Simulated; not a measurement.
Reaction (ligand exchange at the Si–O bond): `[SiH3][O][Sn][Cl]` + `OB(Cl)CF` → `FCB(Cl)O[SiH3]` + `[OH][Sn][Cl]`

Calculated with an electronic-structure code (gas phase, PBE0-D4/def2-TZVP geometries, no zero-point term in ΔE). CCSD(T)/CBS is the MP2 limit (def2-TZVPP, def2-QZVPP) plus CCSD(T) − MP2 in def2-TZVPP, frozen cores. DFT in def2-TZVPP. B3LYP here is the variant with VWN-RPA as its local correlation; programs differ in this. def2 core potentials past Kr. For Sn outer-core shells are correlated without core-valence functions, which leaves a few kJ/mol of doubt a bond. One conformer a species, not always the lowest.

(1) Is it downhill or uphill in electronic energy at CCSD(T)/CBS, and by how much? (Best estimate.)

(2) What do these levels give: r2SCAN-D4, B3LYP-D4, ωB97M-V, r2SCAN, PBE0, MP2/def2-TZVPP, SCS-MP2/def2-TZVPP, CCSD/def2-TZVPP, CCSD(T)/def2-TZVPP, SCS-MP2/def2-QZVPP, HF/CBS(def2), CCSD/CBS(def2)? (An estimate is asked.)

Largest T1 diagnostic among the species: 0.017.

## Answers

(1) The program gave: Uphill: ΔE = +12.6 kJ/mol.

(2) The calculation gave: r2SCAN-D4 11.9, B3LYP-D4 13.6, ωB97M-V 14.0, r2SCAN 11.9, PBE0 13.3, MP2/def2-TZVPP 15.1, SCS-MP2/def2-TZVPP 15.0, CCSD/def2-TZVPP 15.0, CCSD(T)/def2-TZVPP 14.6, SCS-MP2/def2-QZVPP 13.5, HF/CBS(def2) 13.8, CCSD/CBS(def2) 13.0 kJ/mol.

Wall-clock times of runs on species here (4 to 11 atoms): PBE0-D4/def2-TZVPP single point (4 runs), 0.75 to 5 s each; CCSD(T)/def2-TZVPP single point (4 runs), 8.5 s to 3.9 min each. They ran on 2 to 4 threads of Arm Neoverse V2 (where recorded). Some hosts were shared, so the times are rough. The program was a development build.
